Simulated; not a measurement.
Input (wB97M-V/def2-TZVPD):

Input:
```yaml
crystal:
  periodic: [false, false, false]
  atoms:
    - {symbol: B, position_ang: [-0.00000000, -0.00000000, -1.12599825]}
    - {symbol: Cl, position_ang: [0.00000000, 0.00000000, 0.46627717]}
    - {symbol: H, position_ang: [-0.00000000, -0.00000000, -2.29672064]}
basis:
  gaussian:
    orbitals: def2-TZVPD
hamiltonian:
  xc: {name: wB97M-V}
total_charge: 1
output: {forces: true}
```

Output:

```
WARN dft: RAYON_NUM_THREADS=1 ignored (pool sized by the plan → 1); use --threads N
Functional definition: wB97M-V
integrals: 0.03 GiB planned
496 factors; their error is unknown
integrals: 0.06 GiB planned
152 factors; integrals over basis functions are off by at most 9.4e-5 eV
mean field: 0.28 GiB planned
mean field evaluation 1: about -13204.2324 eV, gradient 2.6e1 eV
mean field evaluation 2: about -13204.9310 eV, gradient 2.1e1 eV
mean field evaluation 4: about -13205.7512 eV, gradient 7.7e-1 eV
mean field evaluation 8: about -13205.7670 eV, gradient 6.0e-3 eV
mean field -13205.76695480 eV, -485.3029843987 hartree, gradient 5.9e-5 eV, S^2 0.000000; 0 other end points of the search recorded, 0 dependent functions left out
the calculation of the forces begins
reference -13205.76699921 eV, -485.3029860305 hartree; 11, 11 occupied and 81, 81 virtual orbitals, 496 factors
Total energy: -13205.76699921 eV, -485.3029860305 hartree
Atom 0 at    -0.000000    -0.000000    -1.125998 Å, force     0.000000     0.000000     0.045158 eV/Å
Atom 1 at     0.000000     0.000000     0.466277 Å, force    -0.000000    -0.000000    -0.115861 eV/Å
Atom 2 at    -0.000000    -0.000000    -2.296721 Å, force    -0.000000    -0.000000     0.070702 eV/Å
Dipole moment:    -0.000000     0.000000    -0.634334 e Å
```
